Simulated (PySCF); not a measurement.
Isomers of C6H11FO2Si, mass 162.051 u with the commonest isotopes. The calculation used PBE0/pcSseg-1 in PySCF (dipole) on a GFN2-xTB geometry, gas phase. One conformer each, none proved a minimum here; rigid rotors.

Question: Order these by out-of-plane moment Σ m c² = (Ia + Ib − Ic)/2, largest first.
A. `[CH3:1][O:2][CH2:3][C:4]1=[C:5]([F:6])[Si@H:7]([O:8][CH3:9])[CH2:10]1` with C1–O2–C3–C4 -177°, O2–C3–C4–C5 -140°, C5–Si7–O8–C9 92°
B. `[CH2:1]=[CH:2][C@@:3]1([CH3:4])[O:5][SiH2:6][O:7][CH2:8][C@H:9]1[F:10]` with C1–C2–C3–C4 -112°, C2–C3–O5–Si6 88°, C3–O5–Si6–O7 7°, O5–Si6–O7–C8 -7°, Si6–O7–C8–C9 34°
C. `[CH2:1]=[C:2]1[C@@H:3]([O:4][CH2:5][CH3:6])[C@H:7]1[O:8][SiH2:9][F:10]` with C2–C3–O4–C5 -93°, C3–O4–C5–C6 64°, C3–C7–O8–Si9 12°, C7–O8–Si9–F10 170°
D. `[CH2:1]=[C:2]([CH3:3])[SiH2:4][C@@H:5]([F:6])[C:7](=[O:8])[O:9][CH3:10]` with C1–C2–Si4–C5 8°, C2–Si4–C5–F6 -58°, Si4–C5–C7–O8 67°, C5–C7–O9–C10 177°
E. `[CH3:1]/[C:2](=[CH:3]\[F:4])[C@H:5]1[CH2:6][CH2:7][O:8][SiH2:9][O:10]1` with C1–C2–C5–C6 71°, C2–C5–C6–C7 179°, C5–C6–C7–O8 -62°, C6–C7–O8–Si9 37°, C7–O8–Si9–O10 -8°
F. `[CH2:1]=[CH:2][O:3][Si:4]1([F:5])[CH2:6][CH2:7][O:8][CH2:9][CH2:10]1` with C1–C2–O3–Si4 0°, C2–O3–Si4–F5 -55°, O3–Si4–C6–C7 155°, Si4–C6–C7–O8 -52°, C6–C7–O8–C9 75°, C7–O8–C9–C10 -76°

Answer: D (126.47 u·Å²), B (120.58 u·Å²), C (89.75 u·Å²), F (84.13 u·Å²), E (36.32 u·Å²), A (34.37 u·Å²).

Question: Order these by rotational constant A, largest first.
A. `[CH2:1]=[CH:2][C@@:3]1([CH3:4])[O:5][SiH2:6][O:7][CH2:8][C@H:9]1[F:10]` with C1–C2–C3–C4 -112°, C2–C3–O5–Si6 88°, C3–O5–Si6–O7 7°, O5–Si6–O7–C8 -7°, Si6–O7–C8–C9 34°
B. `[CH3:1][O:2][CH2:3][C:4]1=[C:5]([F:6])[Si@H:7]([O:8][CH3:9])[CH2:10]1` with C1–O2–C3–C4 -177°, O2–C3–C4–C5 -140°, C5–Si7–O8–C9 92°
C. `[CH3:1]/[C:2](=[CH:3]\[F:4])[C@H:5]1[CH2:6][CH2:7][O:8][SiH2:9][O:10]1` with C1–C2–C5–C6 71°, C2–C5–C6–C7 179°, C5–C6–C7–O8 -62°, C6–C7–O8–Si9 37°, C7–O8–Si9–O10 -8°
D. `[CH2:1]=[C:2]([CH3:3])[SiH2:4][C@@H:5]([F:6])[C:7](=[O:8])[O:9][CH3:10]` with C1–C2–Si4–C5 8°, C2–Si4–C5–F6 -58°, Si4–C5–C7–O8 67°, C5–C7–O9–C10 177°

Answer: B (2520 MHz), C (2237 MHz), D (1554 MHz), A (1457 MHz).

Question: Order these by rotational constant B, largest first.
A. `[CH2:1]=[CH:2][C@@:3]1([CH3:4])[O:5][SiH2:6][O:7][CH2:8][C@H:9]1[F:10]` with C1–C2–C3–C4 -112°, C2–C3–O5–Si6 88°, C3–O5–Si6–O7 7°, O5–Si6–O7–C8 -7°, Si6–O7–C8–C9 34°
B. `[CH3:1]/[C:2](=[CH:3]\[F:4])[C@H:5]1[CH2:6][CH2:7][O:8][SiH2:9][O:10]1` with C1–C2–C5–C6 71°, C2–C5–C6–C7 179°, C5–C6–C7–O8 -62°, C6–C7–O8–Si9 37°, C7–O8–Si9–O10 -8°
C. `[CH2:1]=[CH:2][O:3][Si:4]1([F:5])[CH2:6][CH2:7][O:8][CH2:9][CH2:10]1` with C1–C2–O3–Si4 0°, C2–O3–Si4–F5 -55°, O3–Si4–C6–C7 155°, Si4–C6–C7–O8 -52°, C6–C7–O8–C9 75°, C7–O8–C9–C10 -76°
D. `[CH3:1][O:2][CH2:3][C:4]1=[C:5]([F:6])[Si@H:7]([O:8][CH3:9])[CH2:10]1` with C1–O2–C3–C4 -177°, O2–C3–C4–C5 -140°, C5–Si7–O8–C9 92°
E. `[CH2:1]=[C:2]([CH3:3])[SiH2:4][C@@H:5]([F:6])[C:7](=[O:8])[O:9][CH3:10]` with C1–C2–Si4–C5 8°, C2–Si4–C5–F6 -58°, Si4–C5–C7–O8 67°, C5–C7–O9–C10 177°
F. `[CH2:1]=[C:2]1[C@@H:3]([O:4][CH2:5][CH3:6])[C@H:7]1[O:8][SiH2:9][F:10]` with C2–C3–O4–C5 -93°, C3–O4–C5–C6 64°, C3–C7–O8–Si9 12°, C7–O8–Si9–F10 170°

Answer: A (1134 MHz), F (827.0 MHz), E (763.4 MHz), C (738.0 MHz), B (676.7 MHz), D (514.1 MHz).

| SMILES | point group | Ia (u·Å²) | Ib (u·Å²) | Ic (u·Å²) | κ | μa (D) | μb (D) | μc (D) |
| --- | --- | --- | --- | --- | --- | --- | --- | --- |
| C/C(=C\F)[C@H]1CCO[SiH2]O1 | C1 | 225.95 | 746.80 | 900.11 | -0.86 | 0.63 | 2.06 | 0.28 |
| COCC1=C(F)[Si@H](OC)C1 | C1 | 200.55 | 982.97 | 1114.77 | -0.94 | 0.69 | 0.40 | 0.59 |
| C=C(C)[SiH2][C@@H](F)C(=O)OC | C1 | 325.24 | 661.99 | 734.29 | -0.83 | 0.55 | 1.33 | 0.08 |
| C=C1[C@@H](OCC)[C@H]1O[SiH2]F | C1 | 319.07 | 611.11 | 750.67 | -0.66 | 5.13 | 0.15 | 0.29 |
| C=CO[Si]1(F)CCOCC1 | C1 | 222.08 | 684.80 | 738.62 | -0.93 | 0.39 | 0.40 | 0.48 |
| C=C[C@@]1(C)O[SiH2]OC[C@H]1F | C1 | 346.96 | 445.76 | 551.55 | -0.19 | 0.34 | 0.33 | 0.02 |

Timing: 6 timed runs behind this (PBE0/pcSseg-1 NMR shielding; inputs of 21 atoms) took 86 s to 1.7 min of wall time each (median 98 s), on one thread of Arm Neoverse N1. The hosts were shared, so the times are rough.
